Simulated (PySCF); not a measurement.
One of the candidates below gave these computed data.

All candidates are C4H14SSi2.

- 1H NMR: chemical shifts (computed TMS as zero) by class: 3.88 (1 H), 3.67 (1 H), 3.38 (3 H), 2.81 (1 H), 2.58 (1 H), 1.83 (1 H), 1.67 (1 H), 1.26 (1 H), 0.97 (3 H), 0.41 (1 H) ppm [GIAO PBE0/pcSseg-1]
- 13C NMR: chemical shifts (computed TMS as zero) by class: 37.2 (1 C), 35.9 (1 C), 23.9 (1 C), 15.9 (1 C) ppm [GIAO PBE0/pcSseg-1]
- Dipole: 2.07 D [PBE0/pcSseg-1]
- NMR, other nuclei: isotropic shieldings of nuclei other than C and H, by class: 427 (1 Si), 468 (1 Si), 668 (1 S) ppm [GIAO PBE0/pcSseg-1]
- Rotational structure: rotational constants A, B, C: 2.331, 0.620, 0.553 GHz [GFN2-xTB]

Electronic properties: PySCF, gas phase, density fitting. Levels stand in brackets. One conformer (not necessarily the lowest) at the GFN2-xTB geometry, without solvent, vibrations or thermal averaging. NMR classes are plain means over equivalent atoms (diastereotopic ones count apart unless rotation or inversion swaps them), as if these changed places fast.

Question: Which candidate is it?
A. `[SiH3]CCCCS[SiH3]`
B. `CC(C)(C)[SiH2]S[SiH3]`
C. `CCS[SiH2]CC[SiH3]`
D. `C[C@@H](CS)C[SiH2][SiH3]`

Answer: D. It is `C[C@@H](CS)C[SiH2][SiH3]`. Numbering: `[CH3:1][C@@H:2]([CH2:3][SH:4])[CH2:5][SiH2:6][SiH3:7]`. Its formula, C4H14SSi2, gives 0 degrees of unsaturation, so no ring and no π bond. 4 carbons fall into 4 classes; from least to most shielded: sp3 carbon bound to sulfur [C3] (37.2 ppm), sp3 CH carbon [C2] (35.9 ppm), methyl carbon [C1] (23.9 ppm), sp3 carbon bound to silicon [C5] (15.9 ppm). Hydrogen classes from least to most shielded: 1 H on an SiH2 silicon, Si6 (3.88 ppm), 1 H on an SiH2 silicon, Si6 (3.67 ppm), 3 H on an SiH3 silicon, Si7 (3.38 ppm), 1 H on an sp3 carbon bound to sulfur, C3 (2.81 ppm), 1 H on an sp3 carbon bound to sulfur, C3 (2.58 ppm), 1 H on an sp3 CH carbon, C2 (1.83 ppm), 1 H on an sp3 carbon bound to silicon, C5 (1.67 ppm), 1 H on a thiol sulfur, S4 (1.26 ppm), 3 H on a methyl carbon, C1 (0.97 ppm), 1 H on an sp3 carbon bound to silicon, C5 (0.41 ppm). The other shieldings belong to: 427 ppm, SiH2 silicon [Si6]; 468 ppm, SiH3 silicon [Si7]; 668 ppm, thiol sulfur [S4]. The optimised geometry has point group C1 and is an asymmetric top.

The others, at the same levels:
- `CC(C)(C)[SiH2]S[SiH3]` fails: it has 2 carbon classes against 4; its computed 13C shifts are 28.7 (3 C), 22.5 (1 C) ppm, 1H shifts are 4.66 (3 H), 4.57 (2 H), 1.16 (9 H) ppm and rotational constant A is 3.224 GHz (against 2.331 GHz).
- `[SiH3]CCCCS[SiH3]` fails: its computed 13C shifts are 32.9 (1 C), 29.9 (1 C), 23.4 (1 C), 5.1 (1 C) ppm, 1H shifts are 4.52 (3 H), 3.80 (3 H), 2.71 (2 H), 2.02 (2 H), 1.52 (2 H), 0.93 (2 H) ppm and rotational constant A is 3.651 GHz (against 2.331 GHz).
- `CCS[SiH2]CC[SiH3]` fails: its computed 13C shifts are 32.2 (1 C), 22.4 (1 C), 15.7 (1 C), 4.0 (1 C) ppm, 1H shifts are 4.79 (2 H), 3.88 (3 H), 2.59 (2 H), 1.23 (3 H), 0.85 (2 H), 0.68 (2 H) ppm and dipole moment is 1.72 D (against 2.07 D).

Each candidate is one conformer, not necessarily the lowest. The conformers computed, where there is a choice (atom-mapped SMILES and torsion angles):
- `[CH3:1][C@@H:2]([CH2:3][SH:4])[CH2:5][SiH2:6][SiH3:7]`: C1–C2–C3–S4 70°, C1–C2–C5–Si6 175°, C2–C5–Si6–Si7 -165°, H–S4–C3–C2 -70°
- `[CH3:1][C:2]([CH3:3])([CH3:4])[SiH2:5][S:6][SiH3:7]`: C1–C2–Si5–S6 180°, C2–Si5–S6–Si7 180°
- `[SiH3:1][CH2:2][CH2:3][CH2:4][CH2:5][S:6][SiH3:7]`: Si1–C2–C3–C4 -59°, C2–C3–C4–C5 -61°, C3–C4–C5–S6 -55°, C4–C5–S6–Si7 -63°
- `[CH3:1][CH2:2][S:3][SiH2:4][CH2:5][CH2:6][SiH3:7]`: C1–C2–S3–Si4 70°, C2–S3–Si4–C5 -100°, S3–Si4–C5–C6 -56°, Si4–C5–C6–Si7 178°

Time and hardware: 4 timed runs behind this (PBE0/pcSseg-1 NMR shielding; inputs of 21 atoms) needed 59 to 87 s of wall time each, on one thread of Arm Neoverse N1. The hosts were shared, so the times are rough.
